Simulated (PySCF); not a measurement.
**Fm(95+): fine-structure interval**

Fm(95+) [He] 2s2 2p1 [2p1/2^1, M_J = 1/2] → Fm(95+) [He] 2s2 2p1 [2p3/2^1, M_J = 3/2], as a difference of total energies. All numbers are calculated (PySCF 2.14, the two-component X2C-1e Hamiltonian, in an even-tempered Gaussian basis (16 s from 100 bohr⁻², ratio 2.4; 14 p from 140 bohr⁻², ratio 2.4; 5 d from 430 bohr⁻², ratio 2.6; 4 f from 640 bohr⁻², ratio 2.6)). Correlated levels: nothing frozen; the 26 highest virtual spinors dropped. "Screened" scales the spin-orbit matrix elements by Boettger's factors to mimic the two-electron term; Breit and QED terms are absent.

```json
{"method": "GHF (screened spin-orbit)", "fine-structure interval (cm⁻¹)": "50340000"}
{"method": "GMP2 (screened spin-orbit)", "fine-structure interval (cm⁻¹)": "50311000"}
{"method": "GHF (bare spin-orbit)", "fine-structure interval (cm⁻¹)": "51672000"}
```
